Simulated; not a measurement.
Consider the cleavage of the B–Si bond: `C[SiH2]B(O)Cl` + CH₃OH → `COB(O)Cl` + `C[SiH3]`.

Calculated with an electronic-structure code (gas phase, PBE0-D4/def2-TZVP geometries, no zero-point term in ΔE). CCSD(T)/CBS is the MP2 limit (def2-TZVPP, def2-QZVPP) plus CCSD(T) − MP2 in def2-TZVPP, frozen cores. This one scheme is used for every species. Functionals use def2-TZVPP. Each species was taken in one conformer, which may not be the lowest.

| level | ΔE (kJ/mol) | difference from CCSD(T)/CBS |
| --- | --- | --- |
| PBE-D4 | -135.5 | 13.7 |
| ωB97X-V | -150.8 | -1.6 |
| ωB97M-V | -154.9 | -5.7 |
| B2PLYP | -156.2 | -7.0 |
| MP2/def2-TZVPP | -156.6 | -7.4 |
| SCS-MP2/def2-TZVPP | -158.1 | -8.9 |
| CCSD(T)/def2-TZVPP | -152.6 | -3.4 |
| SCS-MP2/def2-QZVPP | -156.4 | -7.2 |
| HF/CBS(def2) | -174.0 | -24.8 |
| CCSD/CBS(def2) | -151.9 | -2.7 |
| CCSD(T)/CBS | -149.2 | 0 |

Largest T1 diagnostic among the species: 0.013.

From PBE to PBE0 (25 % exact exchange), in def2-TZVPP and without D4, ΔE moves by −7.2 kJ/mol. In def2-TZVPP, CCSD(T) changes the Hartree–Fock value by +21.1 kJ/mol (the triples alone add +2.8 kJ/mol) and MP2 changes it by +17.0 kJ/mol.

CCSD(T)/CBS has its own doubt, a few kJ/mol and more with outer-core shells, so smaller differences from it don't rank the levels.

Wall times of runs on species here (6 to 11 atoms): PBE-D4/def2-TZVPP single point (4 runs), 0.75 to 2.6 s each on 2 to 4 threads; CCSD(T)/def2-QZVPP single point (2 runs), 23 to 87 s each on 2 threads, plus one NVIDIA H100 GPU for one of the runs. They ran on AMD EPYC 7R13 or Arm Neoverse V2 (where recorded). Some hosts and some GPUs were shared, so the times are rough. The program was a development build.
